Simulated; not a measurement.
C4H22N6Ni⁺, that is trans-[Ni(NH3)2(en)2]2+ with one electron more. The state is a doublet with charge 1. Geometry PBE-D4/def2-SVP, that of the charge +2 triplet; atoms count from 1.

```tsv
atom	x (Å)	y (Å)	z (Å)
Ni1	0.001	0.000	0.001
N2	-0.839	-1.219	1.608
H3	-0.199	-1.942	1.977
H4	-1.684	-1.754	1.351
H5	-1.127	-0.692	2.448
N6	0.844	1.210	-1.612
H7	1.851	1.418	-1.518
H8	0.409	2.139	-1.730
H9	0.766	0.786	-2.551
N10	-1.866	-0.068	-1.075
C11	-1.720	-1.053	-2.179
C12	-0.927	-2.257	-1.689
N13	0.371	-1.801	-1.123
H14	-2.644	-0.362	-0.465
H15	-2.182	0.834	-1.461
H16	-2.699	-1.380	-2.588
H17	-1.185	-0.560	-3.018
H18	-1.488	-2.785	-0.889
H19	-0.797	-2.991	-2.511
H20	1.033	-1.636	-1.896
H21	0.801	-2.572	-0.590
N22	1.882	0.096	1.051
C23	1.995	1.452	1.648
C24	0.646	1.865	2.220
N25	-0.387	1.782	1.154
H26	1.927	-0.603	1.809
H27	2.720	-0.102	0.483
H28	2.780	1.507	2.432
H29	2.302	2.161	0.850
H30	0.357	1.177	3.043
H31	0.711	2.878	2.670
H32	-0.327	2.630	0.570
H33	-1.325	1.840	1.578
```

(1) Estimate the Mulliken populations of the heavy atoms from the PBE0/def2-TZVP orbitals of the program.

(2) Where does the spin sit?

(3) And the Mayer bond orders between heavy atoms (over 0.3)?

## Answers

(1) 
```tsv
atom	charge (e)	spin (α − β)	d electrons
Ni1	0.33	0.93	8.99
N2	-0.66	0.01	–
N6	-0.66	0.01	–
N10	-0.46	0.03	–
C11	-0.18	0.00	–
C12	-0.17	0.00	–
N13	-0.46	0.01	–
N22	-0.47	0.03	–
C23	-0.16	0.00	–
C24	-0.17	0.00	–
N25	-0.47	0.01	–
```
Mulliken values depend strongly on the basis.

(2) Summed by element: Ni 0.93, N 0.11, H -0.05, C 0.00, of 1 unpaired in all. Largest on single atoms: Ni1 0.93, N10 0.03, N22 0.03.

(3) N10–C11 0.97 (1.49 Å); C11–C12 1.01 (1.52 Å); C12–N13 0.97 (1.49 Å); N22–C23 0.97 (1.49 Å); C23–C24 1.01 (1.52 Å); C24–N25 0.97 (1.49 Å).
